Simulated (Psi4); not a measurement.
FGe, charge +2, doublet, geometry from GFN2-xTB of the parent state (a state made from the parent by changing its charge; the spin is typed, not shown lowest).

Psi4 was given this input:
```
memory 2 GB

molecule {
2 2
F    -0.00000000   -0.00000000   -1.32970099
Ge    0.00000000    0.00000000    0.37397840
}

set {
  basis sto-3g
  reference uks
}

energy('r2scan')
print_variables()
```

Q: What is the computed <S^2> (R2SCAN/STO-3G (Psi4))?

A: 0.757

Q: Give the total energy at the level R2SCAN/STO-3G.

A: -2150.5687 Eh

Q: Estimate the nuclear repulsion energy that R2SCAN/STO-3G returns for this input.

A: 89.4552 Eh

Q: Predict the number of basis functions from R2SCAN/STO-3G.

A: 23

These values belong to the state on which the SCF converged, which isn't shown to be the lowest.
